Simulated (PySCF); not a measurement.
PySCF job for Ge(H)(F)2(NH2) (F2GeH3N), SMILES [NH2][GeH]([F])[F], CAM-B3LYP/def2-TZVPD. The structure is a stationary point at ωB97X-D3(BJ)/def2-SVP. The geometry has at least one imaginary mode, so it is a saddle point at that level. The values are those of a single conformer.

```python
import numpy as np
from pyscf import gto, scf, dft, lo
from pyscf.data import radii
from pyscf.prop.polarizability import rks as pol

mol = gto.M(
    atom='''
    Ge   -0.04037021   -0.26559319   -0.00000000
    N     1.64967052    0.32933832    0.00000004
    F    -0.79423627    0.41355522   -1.40043011
    F    -0.79423634    0.41355522    1.40043008
    H    -0.37230970   -1.75473267   -0.00000001
    H     2.20635820    0.25217631   -0.84385563
    H     2.20635817    0.25217632    0.84385574
    ''',
    basis='def2-TZVPD',
    charge=0,
    spin=0,
    symmetry=True,
    max_memory=1600,
    verbose=4,
)
mf = dft.RKS(mol, xc='cam-b3lyp').density_fit(auxbasis='def2-universal-jkfit')
mf.grids.level = 3
mf.conv_tol = 1e-10
mf.max_cycle = 100
mf.kernel()
mf.analyze()

# [left out here: the lines that compute and print the populations, bond orders and multipoles]
```

Log of the run:

```
[...]
MO #133 (A" #53), energy= 2.56929345945527 occ= 0
MO #134 (A' #81), energy= 2.65200018952774 occ= 0
MO #135 (A' #82), energy= 2.69554879294743 occ= 0
MO #136 (A" #54), energy= 2.75000444835581 occ= 0
MO #137 (A' #83), energy= 2.77275775905072 occ= 0
MO #138 (A" #55), energy= 2.78757638747795 occ= 0
MO #139 (A' #84), energy= 2.82965073697567 occ= 0
MO #140 (A' #85), energy= 2.88705364467493 occ= 0
MO #141 (A" #56), energy= 2.9545783190537 occ= 0
MO #142 (A' #86), energy= 2.9807293547105 occ= 0
MO #143 (A' #87), energy= 3.00108162326553 occ= 0
MO #144 (A" #57), energy= 3.07316018276445 occ= 0
MO #145 (A' #88), energy= 3.12389001851918 occ= 0
MO #146 (A' #89), energy= 3.29917525465783 occ= 0
MO #147 (A" #58), energy= 3.43088564418244 occ= 0
MO #148 (A" #59), energy= 3.51458080361568 occ= 0
MO #149 (A' #90), energy= 3.5972264394383 occ= 0
MO #150 (A' #91), energy= 3.62936359439928 occ= 0
MO #151 (A" #60), energy= 3.64157805501367 occ= 0
MO #152 (A' #92), energy= 3.84395213647956 occ= 0
MO #153 (A" #61), energy= 3.89222950578251 occ= 0
MO #154 (A' #93), energy= 4.18736621238883 occ= 0
MO #155 (A' #94), energy= 4.21607942008452 occ= 0
MO #156 (A" #62), energy= 4.25520172942419 occ= 0
MO #157 (A' #95), energy= 4.28742692959738 occ= 0
MO #158 (A' #96), energy= 4.33159883135457 occ= 0
MO #159 (A" #63), energy= 4.39010282221019 occ= 0
MO #160 (A" #64), energy= 4.54682170096917 occ= 0
MO #161 (A' #97), energy= 4.6065077961828 occ= 0
MO #162 (A" #65), energy= 4.83501379727203 occ= 0
MO #163 (A' #98), energy= 4.86862333023853 occ= 0
MO #164 (A' #99), energy= 4.9739367712377 occ= 0
MO #165 (A' #100), energy= 5.06807454955859 occ= 0
MO #166 (A" #66), energy= 5.08278992455366 occ= 0
MO #167 (A" #67), energy= 5.19434744191585 occ= 0
MO #168 (A' #101), energy= 5.29604228083757 occ= 0
MO #169 (A" #68), energy= 5.36520487213312 occ= 0
MO #170 (A' #102), energy= 5.80434322647609 occ= 0
MO #171 (A' #103), energy= 6.24074090510541 occ= 0
MO #172 (A" #69), energy= 6.94609550746286 occ= 0
MO #173 (A" #70), energy= 6.95280957561604 occ= 0
MO #174 (A" #71), energy= 6.95480124211092 occ= 0
MO #175 (A' #104), energy= 6.95501346641515 occ= 0
MO #176 (A' #105), energy= 6.96017770318182 occ= 0
MO #177 (A' #106), energy= 6.96529130115364 occ= 0
MO #178 (A" #72), energy= 6.97265823710707 occ= 0
MO #179 (A' #107), energy= 6.98955481821303 occ= 0
MO #180 (A" #73), energy= 7.08251736721732 occ= 0
MO #181 (A' #108), energy= 7.08436905798393 occ= 0
MO #182 (A" #74), energy= 7.09481903392335 occ= 0
MO #183 (A' #109), energy= 7.10800466311916 occ= 0
MO #184 (A" #75), energy= 7.16244379342022 occ= 0
MO #185 (A' #110), energy= 7.20962057409046 occ= 0
MO #186 (A" #76), energy= 8.54653838545676 occ= 0
MO #187 (A' #111), energy= 8.55725570718736 occ= 0
MO #188 (A" #77), energy= 8.5574603987758 occ= 0
MO #189 (A' #112), energy= 8.56925209845445 occ= 0
MO #190 (A" #78), energy= 8.66755877224772 occ= 0
MO #191 (A' #113), energy= 8.68031200338939 occ= 0
MO #192 (A" #79), energy= 8.68627749112057 occ= 0
MO #193 (A' #114), energy= 8.70433918682168 occ= 0
MO #194 (A' #115), energy= 9.05445877645128 occ= 0
MO #195 (A" #80), energy= 9.09071986967656 occ= 0
MO #196 (A' #116), energy= 32.1514399494036 occ= 0
MO #197 (A' #117), energy= 57.0750932455329 occ= 0
MO #198 (A" #81), energy= 57.1350752580764 occ= 0
 ** Mulliken pop on meta-lowdin orthogonal AOs  **
 ** Mulliken pop  **
pop of  0 Ge 1s           1.99998
pop of  0 Ge 2s           1.99967
pop of  0 Ge 3s           1.99890
pop of  0 Ge 4s           0.95539
pop of  0 Ge 5s           0.00703
pop of  0 Ge 6s           0.00099
pop of  0 Ge 7s           0.00094
pop of  0 Ge 2px          1.99995
pop of  0 Ge 2py          1.99995
pop of  0 Ge 2pz          1.99995
pop of  0 Ge 3px          1.99975
pop of  0 Ge 3py          1.99978
pop of  0 Ge 3pz          1.99973
pop of  0 Ge 4px          0.52439
pop of  0 Ge 4py          0.70990
pop of  0 Ge 4pz          0.37044
pop of  0 Ge 5px          0.00962
pop of  0 Ge 5py          0.01273
pop of  0 Ge 5pz          0.01175
pop of  0 Ge 6px          0.00018
pop of  0 Ge 6py          0.00028
pop of  0 Ge 6pz          0.00013
pop of  0 Ge 3dxy         1.99935
pop of  0 Ge 3dyz         1.99939
pop of  0 Ge 3dz^2        1.99944
pop of  0 Ge 3dxz         1.99932
pop of  0 Ge 3dx2-y2      1.99934
pop of  0 Ge 4dxy         0.00621
pop of  0 Ge 4dyz         0.00437
pop of  0 Ge 4dz^2        0.00736
pop of  0 Ge 4dxz         0.00426
pop of  0 Ge 4dx2-y2      0.00798
pop of  0 Ge 5dxy         0.00348
pop of  0 Ge 5dyz         0.00114
pop of  0 Ge 5dz^2        0.00182
pop of  0 Ge 5dxz         0.00088
pop of  0 Ge 5dx2-y2      0.00244
pop of  0 Ge 6dxy         0.00051
pop of  0 Ge 6dyz         0.00034
pop of  0 Ge 6dz^2        0.00047
pop of  0 Ge 6dxz         0.00075
pop of  0 Ge 6dx2-y2      0.00050
pop of  0 Ge 7dxy         0.00084
pop of  0 Ge 7dyz         0.00010
pop of  0 Ge 7dz^2        0.00009
pop of  0 Ge 7dxz         0.00017
pop of  0 Ge 7dx2-y2      0.00053
pop of  0 Ge 4f-3         0.00064
pop of  0 Ge 4f-2         0.00063
pop of  0 Ge 4f-1         0.00096
pop of  0 Ge 4f+0         0.00216
pop of  0 Ge 4f+1         0.00084
pop of  0 Ge 4f+2         0.00155
pop of  0 Ge 4f+3         0.00122
pop of  1 N 1s            1.99991
pop of  1 N 2s            1.32611
pop of  1 N 3s            0.00199
pop of  1 N 4s            0.00168
pop of  1 N 5s            0.00034
pop of  1 N 6s            0.00012
pop of  1 N 2px           1.31969
pop of  1 N 2py           1.78526
pop of  1 N 2pz           1.24184
pop of  1 N 3px           0.00144
pop of  1 N 3py           0.01647
pop of  1 N 3pz           0.00131
pop of  1 N 4px           0.00080
pop of  1 N 4py           0.00054
pop of  1 N 4pz           0.00034
pop of  1 N 3dxy          0.00140
pop of  1 N 3dyz          0.00090
pop of  1 N 3dz^2         0.00126
pop of  1 N 3dxz          0.00083
pop of  1 N 3dx2-y2       0.00208
pop of  1 N 4dxy          0.00045
pop of  1 N 4dyz          0.00017
pop of  1 N 4dz^2         0.00014
pop of  1 N 4dxz          0.00083
pop of  1 N 4dx2-y2       0.00026
pop of  1 N 5dxy          0.00089
pop of  1 N 5dyz          0.00008
pop of  1 N 5dz^2         0.00047
pop of  1 N 5dxz          0.00076
pop of  1 N 5dx2-y2       0.00058
pop of  1 N 4f-3          0.00035
pop of  1 N 4f-2          0.00000
pop of  1 N 4f-1          0.00013
pop of  1 N 4f+0          0.00007
pop of  1 N 4f+1          0.00088
pop of  1 N 4f+2          0.00027
pop of  1 N 4f+3          0.00028
pop of  2 F 1s            1.99996
pop of  2 F 2s            1.86848
pop of  2 F 3s            0.00283
pop of  2 F 4s            0.00093
pop of  2 F 5s            0.00062
pop of  2 F 6s            0.00031
pop of  2 F 2px           1.90249
pop of  2 F 2py           1.91381
pop of  2 F 2pz           1.80615
pop of  2 F 3px           0.00288
pop of  2 F 3py           0.00354
pop of  2 F 3pz           0.00143
pop of  2 F 4px           0.00066
pop of  2 F 4py           0.00070
pop of  2 F 4pz           0.00089
pop of  2 F 5px           0.00070
pop of  2 F 5py           0.00092
pop of  2 F 5pz           0.00070
pop of  2 F 3dxy          0.00079
pop of  2 F 3dyz          0.00168
pop of  2 F 3dz^2         0.00197
pop of  2 F 3dxz          0.00186
pop of  2 F 3dx2-y2       0.00056
pop of  2 F 4dxy          0.00032
pop of  2 F 4dyz          0.00055
pop of  2 F 4dz^2         0.00070
pop of  2 F 4dxz          0.00065
pop of  2 F 4dx2-y2       0.00018
pop of  2 F 5dxy          0.00014
pop of  2 F 5dyz          0.00015
pop of  2 F 5dz^2         0.00032
pop of  2 F 5dxz          0.00027
pop of  2 F 5dx2-y2       0.00009
pop of  2 F 4f-3          0.00001
pop of  2 F 4f-2          0.00004
pop of  2 F 4f-1          0.00004
pop of  2 F 4f+0          0.00003
pop of  2 F 4f+1          0.00005
pop of  2 F 4f+2          0.00002
pop of  2 F 4f+3          0.00001
pop of  3 F 1s            1.99996
pop of  3 F 2s            1.86848
pop of  3 F 3s            0.00283
pop of  3 F 4s            0.00093
pop of  3 F 5s            0.00062
pop of  3 F 6s            0.00031
pop of  3 F 2px           1.90249
pop of  3 F 2py           1.91381
pop of  3 F 2pz           1.80615
pop of  3 F 3px           0.00288
pop of  3 F 3py           0.00354
pop of  3 F 3pz           0.00143
pop of  3 F 4px           0.00066
pop of  3 F 4py           0.00070
pop of  3 F 4pz           0.00089
pop of  3 F 5px           0.00070
pop of  3 F 5py           0.00092
pop of  3 F 5pz           0.00070
pop of  3 F 3dxy          0.00079
pop of  3 F 3dyz          0.00168
pop of  3 F 3dz^2         0.00197
pop of  3 F 3dxz          0.00186
pop of  3 F 3dx2-y2       0.00056
pop of  3 F 4dxy          0.00032
pop of  3 F 4dyz          0.00055
pop of  3 F 4dz^2         0.00070
pop of  3 F 4dxz          0.00065
pop of  3 F 4dx2-y2       0.00018
pop of  3 F 5dxy          0.00014
pop of  3 F 5dyz          0.00015
pop of  3 F 5dz^2         0.00032
pop of  3 F 5dxz          0.00027
pop of  3 F 5dx2-y2       0.00009
pop of  3 F 4f-3          0.00001
pop of  3 F 4f-2          0.00004
pop of  3 F 4f-1          0.00004
pop of  3 F 4f+0          0.00003
pop of  3 F 4f+1          0.00005
pop of  3 F 4f+2          0.00002
pop of  3 F 4f+3          0.00001
pop of  4 H 1s            1.07756
pop of  4 H 2s            0.00452
pop of  4 H 3s            0.00128
pop of  4 H 2px           0.00077
pop of  4 H 2py           0.00302
pop of  4 H 2pz           0.00046
pop of  4 H 3px           0.00094
pop of  4 H 3py           0.00112
pop of  4 H 3pz           0.00075
pop of  5 H 1s            0.73820
pop of  5 H 2s            0.00403
pop of  5 H 3s            0.00356
pop of  5 H 2px           0.00059
pop of  5 H 2py           0.00512
pop of  5 H 2pz           0.00067
pop of  5 H 3px           0.00056
pop of  5 H 3py           0.00250
pop of  5 H 3pz           0.00042
pop of  6 H 1s            0.73820
pop of  6 H 2s            0.00403
pop of  6 H 3s            0.00356
pop of  6 H 2px           0.00059
pop of  6 H 2py           0.00512
pop of  6 H 2pz           0.00067
pop of  6 H 3px           0.00056
pop of  6 H 3py           0.00250
pop of  6 H 3pz           0.00042
 [note: PySCF takes these on meta-Lowdin orbitals]
 ** Mulliken atomic charges  **
charge of    0Ge =      1.34952
charge of    1N =     -0.71094
charge of    2F =     -0.51842
charge of    3F =     -0.51842
charge of    4H =     -0.09043
charge of    5H =      0.24435
charge of    6H =      0.24435
Dipole moment(X, Y, Z, Debye):  2.89017, -2.17758,  0.00000
Mulliken charges [ 0.765  -0.4938 -0.3709 -0.3709  0.003   0.2339  0.2339] spin [0. 0. 0. 0. 0. 0. 0.]
lowdin charges [ 0.6951 -0.1302 -0.2961 -0.2961 -0.0172  0.0223  0.0223] spin [0. 0. 0. 0. 0. 0. 0.]
meta_lowdin charges [ 1.3495 -0.7109 -0.5184 -0.5184 -0.0904  0.2443  0.2443] spin [0. 0. 0. 0. 0. 0. 0.]
IAO charges [ 1.4646 -0.8397 -0.533  -0.533  -0.125   0.2831  0.2831] spin [0. 0. 0. 0. 0. 0. 0.]
bond order Ge1-N2: Mayer 1.138, Wiberg (Lowdin) 1.326
bond order Ge1-F3: Mayer 0.845, Wiberg (Lowdin) 1.556
bond order N2-F3: Mayer 0.020, Wiberg (Lowdin) 0.183
bond order Ge1-F4: Mayer 0.845, Wiberg (Lowdin) 1.556
bond order N2-F4: Mayer 0.020, Wiberg (Lowdin) 0.183
bond order F3-F4: Mayer 0.014, Wiberg (Lowdin) 0.165
bond order Ge1-H5: Mayer 0.964, Wiberg (Lowdin) 0.787
bond order N2-H5: Mayer 0.043, Wiberg (Lowdin) 0.115
bond order F3-H5: Mayer 0.014, Wiberg (Lowdin) 0.142
bond order F4-H5: Mayer 0.014, Wiberg (Lowdin) 0.142
bond order Ge1-H6: Mayer 0.006, Wiberg (Lowdin) 0.156
bond order N2-H6: Mayer 0.949, Wiberg (Lowdin) 1.123
bond order Ge1-H7: Mayer 0.006, Wiberg (Lowdin) 0.156
bond order N2-H7: Mayer 0.949, Wiberg (Lowdin) 1.123
bond order H6-H7: Mayer 0.003, Wiberg (Lowdin) 0.131
dipole / D [ 2.8902 -2.1776  0.    ] traceless quadrupole (Buckingham) / D A [[ 5.1528  1.0097  0.    ]
 [ 1.0097 -1.1892  0.    ]
 [ 0.      0.     -3.9636]]
ESP charges [ 0.9057 -0.9016 -0.3205 -0.3205 -0.0846  0.3607  0.3607]
Isotropic polarizability 38.0010811352
Polarizability anisotropy 3.97229443239
 [note: PySCF takes this from the diagonal elements only (40.50, 37.50, 36.00 bohr^3); it leaves out xy = 2.52 bohr^3, so the full, rotation-invariant anisotropy is larger]
```

The calculation finished and met its thresholds.

Cost: about 50 core-seconds (a rough figure).
